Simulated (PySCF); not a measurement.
Ionisation energy of Bk⁹⁵⁺ by level of theory

Bk⁹⁵⁺ 1s2 (1S) → Bk⁹⁶⁺ 1s1 (2S), as a difference of total energies. All numbers are calculated (PySCF 2.14, the spin-free X2C one-electron Hamiltonian (Gaussian nucleus), in an uncontracted even-tempered set (16 s from 370 bohr⁻², ratio 2.2; 7 p from 560 bohr⁻², ratio 2.4; 4 d from 1700 bohr⁻², ratio 2.4; 3 f from 2500 bohr⁻², ratio 2.4; 3 g from 3800 bohr⁻², ratio 2.4)). Correlated levels: nothing frozen; virtual orbitals above 40 to 60 times the deepest correlated orbital energy dropped. The calculations carry no spin-orbit coupling.

```tsv
method	ionisation energy (eV)
UHF	147399.8
LDA	147272.7
PBE	147441.1
PBE0	147431.0
r2SCAN	147433.2
M06-L	147427.9
TPSSh	147433.9
MP2 (all electrons)	147402.7
SCS-MP2 (all electrons)	147403.3
```

Q: How much does correlation contribute at MP2 (all electrons)?

A: 147402.7 − (147399.8) = 2.9 eV, measured against UHF.

For this ion Breit and QED terms and the two-electron picture change, all absent here, outweigh the differences among the correlated methods.

For comparison: 146917 ± 5 eV (theoretical estimate listed by NIST; NIST Atomic Spectra Database, ionization energies).
